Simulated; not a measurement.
A set of 12 reactions (redistribution), with CCSD(T)/CBS values in kJ/mol:

| reaction | ΔE |
| --- | --- |
| `[CH3][In]([CH3])[OH]` + `[NH2][Al]1[CH2][O]1` → `[CH3][In]([NH2])[OH]` + `[CH3][Al]1[CH2][O]1` | 45.9 |
| `N[SiH](N)F` + `CNC[SeH]` → `CN[SiH](N)F` + `NC[SeH]` | 15.0 |
| `[SiH3][GeH2][GeH2][GeH3]` + `[SiH3][GeH2][SiH2][GeH2][GeH3]` → `[SiH3][GeH2][SiH2][GeH2][SiH3]` + `[GeH3][GeH2][GeH2][GeH3]` | 0.6 |
| `C[Si](C)(C)N` + `F[SiH2]C[SiH2]Cl` → `C[Si](C)(N)F` + `C[SiH2]C[SiH2]Cl` | -30.1 |
| `C=C([SeH])[SiH2]F` + `[CH3][GeH]([Cl])[Cl]` → `[Cl][GeH]([Cl])[SeH]` + `C=C(C)[SiH2]F` | -49.6 |
| `O[SiH](Cl)O[SiH2]Cl` + `FC1([SiH3])C[SiH2]1` → `O[SiH](F)O[SiH2]Cl` + `[SiH3]C1(Cl)C[SiH2]1` | -100.6 |
| `C[Si](F)(F)[SiH3]` + `O=C=[N][In]([Cl])[Cl]` → `C[Si](F)(F)N=C=O` + `[SiH3][In]([Cl])[Cl]` | -117.7 |
| `C[C](=N)[GeH2][OH]` + `ClBBr` → `[OH][GeH2][Br]` + `CC(=N)BCl` | -23.4 |
| `CCNBN` + `Cl[SiH2]C[SiH2]Cl` → `NBC[SiH2]Cl` + `CCN[SiH2]Cl` | 21.8 |
| `C#CBN` + `C[SiH2][GeH2][OH]` → `C#CB[SiH2]C` + `[NH2][GeH2][OH]` | 155.0 |
| `N=[CH][GeH2][CH2]Cl` + `C[SiH](S)Cl` → `N=[CH][GeH2][SH]` + `C[SiH](Cl)CCl` | -3.4 |
| `N[CH]([SiH3])[SbH2]` + `C[SiH]([AlH2])Cl` → `C[SiH](Cl)[SbH2]` + `N[CH]([AlH2])[SiH3]` | -61.4 |

Isolated molecules relaxed with PBE0-D4/def2-TZVP; ΔE leaves out vibrations. CCSD(T)/CBS adds triple-zeta CCSD(T) − MP2 to the extrapolated MP2 energy (def2 sets, frozen cores). Functionals use def2-TZVPP. B3LYP here is the variant with VWN-RPA as its local correlation; programs differ in this. Elements past krypton have def2 core potentials. For Br, Ge, In, Sb, Se outer-core shells are correlated without core-valence functions, which leaves a few kJ/mol of doubt a bond. Scalar relativity is left out up to krypton. Each species was taken in one conformer, which may not be the lowest.

Q: Give the mean, mean absolute and largest difference (level minus CCSD(T)/CBS, kJ/mol) for: PBE-D4, r2SCAN-D4, B3LYP-D4, B2PLYP, PBE, r2SCAN, PBE0, B3LYP, MP2/def2-TZVPP, SCS-MP2/def2-TZVPP, CCSD(T)/def2-TZVPP, MP2/def2-QZVPP, MP2/CBS(def2), CCSD/CBS(def2). (An estimate is asked.)

A: the program gave:
```
             level  mean  mean absolute  largest
            PBE-D4   1.8            4.1     21.3
         r2SCAN-D4  -0.3            3.9     14.9
          B3LYP-D4  -1.0            4.3     12.1
            B2PLYP  -0.7            3.1     -7.0
               PBE   2.0            4.6     22.5
            r2SCAN  -0.3            4.0     15.0
              PBE0   0.0            4.8     16.4
             B3LYP  -0.8            5.3     14.1
    MP2/def2-TZVPP  -0.1            2.8     -8.3
SCS-MP2/def2-TZVPP  -0.2            2.1      5.0
CCSD(T)/def2-TZVPP   0.9            1.4      4.2
    MP2/def2-QZVPP  -0.7            3.0    -10.1
     MP2/CBS(def2)  -1.0            3.1    -10.1
    CCSD/CBS(def2)  -0.9            1.2     -3.4
```

The largest T1 diagnostic in the set is 0.015, for `O=C=[N][In]([Cl])[Cl]` (customary mark 0.02).

CCSD(T)/CBS is a level of theory with its own doubt, and the functionals carry their triple-zeta basis error, so these figures describe this set and don't rank the functionals.

Wall times of runs on species here (4 to 17 atoms): PBE-D4/def2-TZVPP single point (48 runs), 0.8 to 24 s each on 2 to 8 threads, plus one NVIDIA H100 GPU for 6 of the runs; PBE0-D4/def2-TZVPP single point (48 runs), 1.1 to 13 s each on 2 to 8 threads, plus one NVIDIA H100 GPU for 6 of the runs; r2SCAN-D4/def2-TZVPP single point (48 runs), 1.4 to 14 s each on 2 to 8 threads, plus one NVIDIA H100 GPU for 6 of the runs; MP2/def2-QZVPP single point (48 runs), 3.2 to 60 s each on 2 to 8 threads, plus one NVIDIA H100 GPU for 7 of the runs; CCSD(T)/def2-TZVPP single point (48 runs), 4.2 s to 7.4 min each on 2 to 8 threads, plus one NVIDIA H100 GPU for 7 of the runs; PBE0-D4/def2-TZVP vibrational analysis (31 runs), 21 s to 5.6 min each on 2 to 8 threads, plus one NVIDIA H100 GPU for 3 of the runs. They ran on various AMD EPYC, Arm Neoverse and Intel Xeon processors (where recorded). Some hosts and some GPUs were shared with other jobs. The program was a development build.
